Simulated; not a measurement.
Reactions of AlClH2OS, SMILES `[OH][Al]([SH])[Cl]`.

Gas-phase electronic energies from the program, PBE0-D4/def2-TZVP geometries. CCSD(T)/CBS adds triple-zeta CCSD(T) − MP2 to the extrapolated MP2 energy (def2 sets, frozen cores). This one scheme is used for every species. DFT in def2-TZVPP. B3LYP here is the variant with VWN-RPA as its local correlation; programs differ in this. def2 core potentials past Kr. For Br, Mo outer-core shells are correlated without core-valence functions, which leaves a few kJ/mol of doubt a bond. Scalar relativity is left out up to krypton. One conformer a species, not always the lowest.

| reaction | CCSD(T)/CBS(def2) (kJ/mol) |
| --- | --- |
| `[OH][Al]([SH])[Cl]` + `CN(C)[Si]F` → `[F][Al]([SH])[Cl]` + `CN(C)[Si]O` | 7 |
| `[OH][Al]([SH])[Cl]` + `C#CCCCC` → `C[CH2][Al]([OH])[Cl]` + `C#CCCS` | 129 |
| `[OH][Al]([SH])[Cl]` + `C[Si]Br` → `[CH3][Al]([SH])[Cl]` + `O[Si]Br` | -23 |
| `[OH][Al]([SH])[Cl]` + `N[SiH2]F` → `[OH][AlH][SH]` + `N[SiH](F)Cl` | ? |
| `[OH][Al]([SH])[Cl]` + H–F → `[OH][Al]([F])[SH]` + HCl | ? |
| `[OH][Al]([SH])[Cl]` + `[SiH3][SiH2]Cl` → `[OH][Al]([Cl])[SiH2]Cl` + `[SiH3]S` | 52 |
| `[OH][Al]([SH])[Cl]` + `OCBCl` → `[OH][Al]([OH])[Cl]` + `SCBCl` | -63 |
| `[OH][Al]([SH])[Cl]` + `C[O][Mo]([OH])([F])([F])([F])[F]` → `[OH][Al]([F])[SH]` + `C[O][Mo]([OH])([F])([F])([F])[Cl]` | -10 |
| `[OH][Al]([SH])[Cl]` + `CCB(S)Br` → `[SH][Al]([SH])[Cl]` + `CCB(O)Br` | -28 |
| `[OH][Al]([SH])[Cl]` + `C=C(N)S` → `[NH2][Al]([SH])[Cl]` + `C=C(O)S` | ? |

(1) Fill in the missing values. (Estimate.)

Largest T1 diagnostic: 0.025, for `C[O][Mo]([OH])([F])([F])([F])[Cl]`.

## Answers

(1) The program gave: `[OH][Al]([SH])[Cl]` + `N[SiH2]F` → `[OH][AlH][SH]` + `N[SiH](F)Cl`: +57.7 kJ/mol; `[OH][Al]([SH])[Cl]` + H–F → `[OH][Al]([F])[SH]` + HCl: -16.4 kJ/mol; `[OH][Al]([SH])[Cl]` + `C=C(N)S` → `[NH2][Al]([SH])[Cl]` + `C=C(O)S`: +59.2 kJ/mol.

Wall-clock times of runs on species here (2 to 16 atoms): PBE0-D4/def2-TZVPP single point (30 runs), 0.15 to 9.6 s each on 2 to 4 threads, plus one NVIDIA H100 GPU for 3 of the runs; PBE0-D4/def2-TZVP vibrational analysis (30 runs), 1.2 s to 3.9 min each on 2 to 4 threads, plus one NVIDIA H100 GPU for 3 of the runs. They ran on various AMD EPYC, Arm Neoverse and Intel Xeon processors (where recorded). Some hosts and some GPUs were shared, and the program was a development build.
